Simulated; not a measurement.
**One reagent, a row of partners**

Four-centre ligand exchange: AsH₃ meets different compounds of Al. Each row is one chosen step, not always the lowest open to these reactants.

Gas-phase electronic energies, without zero-point energy, by CCSD(T) at an estimated basis limit (MP2 extrapolated from triple and quadruple zeta, plus CCSD(T) − MP2 in triple zeta); the program, def2-TZVPP and QZVPP, frozen cores, on PBE0-D4/def2-TZVP structures. Extrapolation: Hartree–Fock as exp(−7.88 √X), correlation as X^−2.97. All energies, in kcal/mol, count from the separated reactants, without counterpoise correction; the start and end structures are the complexes reached by relaxing down from the saddle, and deeper ones may exist. Brackets give SMILES, or, where every atom is bracketed, only which atoms are joined. Steps whose reference was doubtful or whose search ended elsewhere are left out.

| reactants | products | broken | formed | start structure | saddle | end structure |
| --- | --- | --- | --- | --- | --- | --- |
| CH₅AlO ([CH3][AlH][OH]) + AsH₃ | CH₆AlAsO ([CH3][Al]([OH])[AsH2]) + H₂ | Al–H, As–H | Al–As, H–H | -3.06 | 20.48 | -11.81 |
| CH₆AlN ([CH3][AlH][NH2]) + AsH₃ | CH₇AlAsN ([CH3][Al]([NH2])[AsH2]) + H₂ | Al–H, As–H | Al–As, H–H | -2.41 | ? | -11.78 |
| AlH₃O₂ ([OH][AlH][OH]) + AsH₃ | AlAsH₄O₂ ([OH][Al]([OH])[AsH2]) + H₂ | Al–H, As–H | Al–As, H–H | -7.78 | 30.22 | -10.88 |
| AlN₂H₅ ([NH2][AlH][NH2]) + AsH₃ | AlAsN₂H₆ ([NH2][Al]([NH2])[AsH2]) + H₂ | Al–H, As–H | Al–As, H–H | -2.09 | 25.52 | -10.60 |

Q: What is the height of the saddle for CH₆AlN ([CH3][AlH][NH2]) + AsH₃? (To be estimated.)

A: By the calculation: 22.42 kcal/mol relative to the separated reactants, between the members at 20.48 and 25.52; above its start structure the barrier is 22.42 − (-2.41) ≈ 24.83 kcal/mol.

The T1 diagnostic stays at or below 0.013. The filled d shells of As are correlated in sets not built for that, so values that involve them are less sure.

For scale, one of the runs: CCSD(T)/def2-TZVPP, 278 basis functions, launched by `dft run in.yaml --threads 8 --pin off --events-out ev --progress --plain --max-ram 19148MiB`. The run took 100 s on 8 CPU threads of an AMD EPYC 7B13 (shared host), with 7.7 GiB of host memory at its peak.
